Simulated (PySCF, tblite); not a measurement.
Isomers of [C7H9F]+ (charge +1 and doublet state). All values are computed: GFN2-xTB (tblite) harmonic vibrations without scaling, gas phase. Errors from tens to a few hundred cm⁻¹ against measured bands are possible. One conformer each. Open shells enter through the occupations alone, without spin polarisation, and single modes of such species can be off by tens of per cent.

Electronic energies: B3LYP/pcH-1 single points on the GFN2-xTB geometries (PySCF, gas phase).

```json
{"SMILES": "C=C([CH][CH2+])C(=C)CF", "electronic energy, lowest = 0 (kJ/mol)": "86.9"}
{"SMILES": "[CH2+][C]1C[C@@H](F)/C1=C/C", "electronic energy, lowest = 0 (kJ/mol)": "81.2"}
{"SMILES": "C[C@H]1C=C(F)C[CH][CH+]1", "electronic energy, lowest = 0 (kJ/mol)": "0.0"}
```

Problem. How do GFN2-xTB zero-point energies change the relative energies?

Solution. 
```tsv
SMILES	ZPE (kJ/mol)	of it from modes above 1550 cm⁻¹	electronic (kJ/mol)	with ZPE, lowest = 0 (kJ/mol)	lowest mode (cm⁻¹)	rings
C[C@H]1C=C(F)C[CH][CH+]1	355.6	170.5	0.0	0.0	86	1
[CH2+][C]1C[C@@H](F)/C1=C/C	349.3	171.4	81.2	74.9	93	1
C=C([CH][CH2+])C(=C)CF	345.0	174.3	86.9	76.3	49	0
```

The zero-point energies span 10.6 kJ/mol, from `C=C([CH][CH2+])C(=C)CF` to `C[C@H]1C=C(F)C[CH][CH+]1`. The order is unchanged.

Problem. And how do the electronic energies of GFN2-xTB itself compare?

Solution. `C[C@H]1C=C(F)C[CH][CH+]1` 0.0; `[CH2+][C]1C[C@@H](F)/C1=C/C` 96.9; `C=C([CH][CH2+])C(=C)CF` 180.3 kJ/mol, lowest = 0. Against the energies above, taken from the same isomer `C[C@H]1C=C(F)C[CH][CH+]1`, the largest difference is 93.4 kJ/mol.

Problem. What do entropy and thermal enthalpy add at 298.15 K and 1 bar (rigid rotor, harmonic oscillator, one conformer each)?

Solution. 
```json
{"SMILES": "C[C@H]1C=C(F)C[CH][CH+]1", "point group": "C1", "symmetry number": "1", "S (J/(mol K))": "365.9", "H − H(0) (kJ/mol)": "23.07", "ZPE + H − H(0) − TS (kJ/mol)": "269.6"}
{"SMILES": "[CH2+][C]1C[C@@H](F)/C1=C/C", "point group": "C1", "symmetry number": "1", "S (J/(mol K))": "382.7", "H − H(0) (kJ/mol)": "25.27", "ZPE + H − H(0) − TS (kJ/mol)": "260.5"}
{"SMILES": "C=C([CH][CH2+])C(=C)CF", "point group": "C1", "symmetry number": "1", "S (J/(mol K))": "403.4", "H − H(0) (kJ/mol)": "27.43", "ZPE + H − H(0) − TS (kJ/mol)": "252.2"}
```

S holds R ln(2S + 1) for the spin.

Wall-clock times with 17 atoms in the input: PySCF (3 runs), 67 s to 2.9 min each. They ran on one thread of various Arm Neoverse and Intel Xeon processors. Each time covers all that its run computed. The hosts were shared with other jobs, which can slow a run.
